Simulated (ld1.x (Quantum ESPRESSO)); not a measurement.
**Np (Z = 93), TM: configuration errors across variants**

| Item | Value |
| --- | --- |
| Element | Np (Z = 93) |
| Generator | ld1.x (Quantum ESPRESSO) 7.5 |
| Type | norm-conserving Troullier–Martins (Kleinman–Bylander form) |
| Functional | PBEsol |
| Relativity | scalar-relativistic |
| Frozen core | [Xe] 4f14 5d10 |
| Valence charge | 15 |
| Reference configuration | 5f4 6s2 6p6 6d1 7s1.75 7p0.25 |
| Partial waves | 6s (bound): rc 2.20 bohr; 6d (bound): rc 4.10 bohr; 5f (bound): rc 1.80 bohr; 6p (bound): rc 2.30 bohr |
| Local potential | the p channel |
| Core correction | none |

Occupied shells without a wave of their own: 7p, 7s. They enter only through the test configuration that unscreens the potential.

All-electron excitation energies from the reference (eV): (1) 5f4 6s2 6p6 6d1 7s2 7p0 -0.812; (2) 5f4 6s2 6p6 6d1 7s1 7p0 6.044; (3) 5f4 6s2 6p6 6d1 7s0 7p0 18.280; (4) 5f3 6s2 6p6 6d0 7s0 7p0 70.838; (5) 5f4 6s2 6p6 6d0 7s0 7p0 36.596; (6) 5f4 6s2 6p6 6d2 7s1 7p0 1.307.

For the base: The 7p, 7s levels have no wave, so the channel is fitted at the deeper level alone: the likely source of the large errors.

Tests that are not counted but printed errors over 1 eV. “base”: 5f4 6s2 6p6 6d1 7s0 7p1 (an occupied level unbound or not found, printed error -2.5 eV). “all radii scaled by about 0.96 (s 2.10, p 2.20, d 3.92, f 1.72 bohr)”: 5f4 6s2 6p6 6d1 7s0 7p1 (an occupied level unbound or not found, printed error -1.7 eV). “wave 6s (bound): rc 2.20 bohr becomes 6s (bound): rc 2.84 bohr”: 5f4 6s2 6p6 6d1 7s0 7p1 (an occupied level unbound or not found, printed error -4.0 eV).

6 further variants failed, have other tests or too few solved ones, and are left out.

The file “base” misses its own reference levels by 0.9 eV. The file “all radii scaled by about 0.96 (s 2.10, p 2.20, d 3.92, f 1.72 bohr)” misses its own reference levels by 0.6 eV. The file “wave 6s (bound): rc 2.20 bohr becomes 6s (bound): rc 2.84 bohr” misses its own reference levels by 1.5 eV.

Errors AE − PS in meV (a dash: test not solved or not reliable):

| change | (1) | (2) | (3) | (4) | (5) | (6) | bound ghosts |
| --- | --- | --- | --- | --- | --- | --- | --- |
| base | +76 | +23 | -572 | -193 | -140 | -812 | none |
| all radii scaled by about 0.96 (s 2.10, p 2.20, d 3.92, f 1.72 bohr) | +5.2 | +297 | +252 | +1293 | +921 | -602 | none |
| wave 6s (bound): rc 2.20 bohr becomes 6s (bound): rc 2.84 bohr | +204 | -467 | -2032 | -2747 | -1984 | -1213 | none |

**Question.** Give the same row for: wave 6p (bound): rc 2.30 bohr becomes 6p (bound): rc 2.44 bohr.

**Answer.** +155, -281, -1485, -1878, -1322, -1048; bound ghosts: none. Not counted: 5f4 6s2 6p6 6d1 7s0 7p1 (an occupied level unbound or not found, printed error -3.4 eV).

Timing: 4 timed runs behind this took 5.7 to 9.8 s of wall time each, on one thread (processor not recorded).
